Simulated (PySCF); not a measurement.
# 2,3,4-trimethyl-2-pentene (SMILES CC(C)=C(C)C(C)C)

Cartesian coordinates in Å; atom numbers follow the order of the lines, from 1:
```xyz
24

C     2.484   -1.002   -0.094
C     1.320   -0.059    0.038
C     1.764    1.330    0.405
C     0.034   -0.425   -0.154
C    -0.365   -1.816   -0.573
C    -1.131    0.535    0.022
C    -1.650    1.031   -1.329
C    -2.261   -0.068    0.859
H     3.159   -0.683   -0.907
H     3.090   -0.989    0.829
H     2.198   -2.044   -0.282
H     0.962    2.077    0.405
H     2.537    1.677   -0.302
H     2.236    1.341    1.403
H    -1.205   -1.784   -1.285
H    -0.710   -2.417    0.286
H     0.446   -2.370   -1.058
H    -0.772    1.414    0.576
H    -2.494    1.728   -1.198
H    -0.859    1.553   -1.889
H    -2.006    0.198   -1.956
H    -3.031    0.691    1.067
H    -1.888   -0.444    1.824
H    -2.759   -0.903    0.341
```

Theory: PySCF 2.14.0, TDDFT CAM-B3LYP/aug-cc-pVDZ excited states, vertical, gas phase. Geometry: PBE0-D3(BJ)/def2-SVP.

Question: How strongly do the lowest singlets absorb one photon, and two photons of half the energy?

Answer: δ for parallel linear polarisation; σ at the peak of a Lorentzian of half width 0.1 eV, single beam; Ω is circular over linear.
```
state  E (eV)      f  photon λ (nm)  δ (au)  σ (GM)     Ω                                main
   S1    5.54  0.001            448    58.3    0.66  1.43                      HOMO→LUMO 0.87
   S2    6.14  0.001            404    84.6    1.17  1.49  HOMO→LUMO+2 0.63, HOMO→LUMO+1 0.31
   S3    6.21  0.072            399     117    1.66  0.60                    HOMO→LUMO+3 0.88
   S4    6.26  0.012            396    29.8    0.43  1.22  HOMO→LUMO+1 0.57, HOMO→LUMO+2 0.28
   S5    6.57  0.328            377    60.9    0.96  0.72  HOMO→LUMO+5 0.24, HOMO→LUMO+6 0.24
   S6    6.69  0.006            371    7.15    0.12  1.50  HOMO→LUMO+5 0.34, HOMO→LUMO+8 0.19
```

Among these, the strongest one-photon state is S5, the strongest two-photon state S3, with a dipole change of 2.4 D (relaxed, norm of the difference vector).

Time and hardware: the PySCF run behind this (24 atoms in its input) needed 2.6 min of wall time on one thread of Intel Xeon Platinum 8375C. The host was shared, so the time is rough.
